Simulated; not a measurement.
Consider the ligand exchange at a B–N bond: `CCBNC` + H₂Se → `CCB[SeH]` + CH₃NH₂.

Calculated with an electronic-structure code (gas phase, PBE0-D4/def2-TZVP geometries, no zero-point term in ΔE). CBS: MP2 limit from def2 TZ/QZ plus the TZ coupled-cluster correction, frozen cores. Functionals use def2-TZVPP. B3LYP here is the variant with VWN-RPA as its local correlation; programs differ in this. For Se outer-core shells are correlated without core-valence functions, which leaves a few kJ/mol of doubt a bond. Scalar relativity is left out up to krypton. Each species was taken in one conformer, which may not be the lowest.

Task: Is it downhill or uphill in electronic energy at CCSD(T)/CBS, and by how much? (An estimate is asked.)

Result: the program gave: Uphill: ΔE = +59.7 kJ/mol.

Task: What do these levels give: r2SCAN-D4, B3LYP-D4, B2PLYP, PBE, r2SCAN, PBE0, B3LYP, CCSD(T)/def2-TZVPP, HF/def2-QZVPP, HF/CBS(def2), MP2/CBS(def2), CCSD/CBS(def2)? (Best estimate.)

Result: Computed: r2SCAN-D4 62.1, B3LYP-D4 66.7, B2PLYP 63.7, PBE 59.5, r2SCAN 61.5, PBE0 60.3, B3LYP 65.8, CCSD(T)/def2-TZVPP 61.8, HF/def2-QZVPP 63.9, HF/CBS(def2) 64.0, MP2/CBS(def2) 56.6, CCSD/CBS(def2) 60.5 kJ/mol.

Largest T1 diagnostic among the species: 0.011.

Wall-clock times of runs on species here (3 to 15 atoms): PBE0-D4/def2-TZVPP single point (4 runs), 0.56 to 3.1 s each; CCSD(T)/def2-TZVPP single point (4 runs), 1.4 s to 14 min each. They ran on 2 to 4 threads of AMD EPYC 7R13 or Arm Neoverse V1 (where recorded). Some hosts were shared, so the times are rough. The program was a development build.
